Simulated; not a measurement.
Computed order of ionisation of curium. At each step one electron was removed from each of the four highest sub-shells of the ion before, moves of one valence electron (up to charge 6) and the configuration listed by NIST were tried, and the lowest configuration was kept. All-electron calculation, scalar-relativistic Kohn-Sham, PBEsol, spin-polarised, spherical densities, finite nucleus; Fermi nuclear charge, rms radius of each element as measured or else 0.836 A^(1/3) + 0.57 fm. Program: a radial shooting solver on a logarithmic mesh with Libxc functionals. Open shells are filled with parallel spins first.

| species | lowest configuration found | NIST configuration | margin to the next tried (eV) | IE (eV) | NIST IE (eV) | kind |
|---|---|---|---|---|---|---|
| Cm | [Rn] 5f8 7s2 | [Rn] 5f7 6d1 7s2 lies 0.759 eV higher | 0.759 | 5.985 | 5.992 | exp. |
| Cm+ | [Rn] 5f8 7s1 | [Rn] 5f7 7s2 lies 0.485 eV higher | 0.485 | 12.317 | 12.4 | semi-emp. |
| Cm2+ | [Rn] 5f8 | same | 1.121 | 21.441 | 20.1 | semi-emp. |
| Cm3+ | [Rn] 5f7 | same | 9.871 | 39.920 | 37.7 | semi-emp. |
| Cm4+ | [Rn] 5f6 | same | 13.968 | 55.959 | 51 | theory |
| Cm5+ | [Rn] 5f5 | same | 12.138 | 73.120 | 69 | theory |
| Cm6+ | [Rn] 5f4 | same | 10.009 | 91.275 | 97 | theory |
| Cm7+ | [Rn] 5f3 | differs (not computed) | 7.621 | 110.33 | 112 | theory |
| Cm8+ | [Rn] 5f2 | differs (not computed) | 5.005 | 130.20 | 128 | theory |
| Cm9+ | [Rn] 5f1 | differs (not computed) | 2.189 | 150.03 | 144 | theory |
| Cm10+ | [Hg] 5f1 6p5 | differs (not computed) | 0.801 | 165.26 | 167 | theory |
| Cm11+ | [Hg] 5f1 6p4 | differs (not computed) | 3.773 | 180.49 | 190 | theory |
| Cm12+ | [Hg] 5f1 6p3 | differs (not computed) | 7.156 | 200.90 | 213 | theory |
| Cm13+ | [Hg] 5f1 6p2 | same | 5.757 | 217.16 | 235 | theory |

Reference values: NIST Atomic Spectra Database (exp. = measured, semi-emp. = semi-empirical, theory = theoretical value adopted there). Open shells are spherical and high-spin; term and fine-structure splittings are not resolved. Spin-orbit splitting is averaged out at the scalar-relativistic level. Tried without a valid solution: [Rn] 5f9 7s1.

Beside tabulated values, note that scalar-relativistic runs lack spin-orbit coupling.

Cost: 15 timed runs behind this needed 0.32 to 0.39 s of wall time each (median 0.34 s), on one thread (processor not recorded).
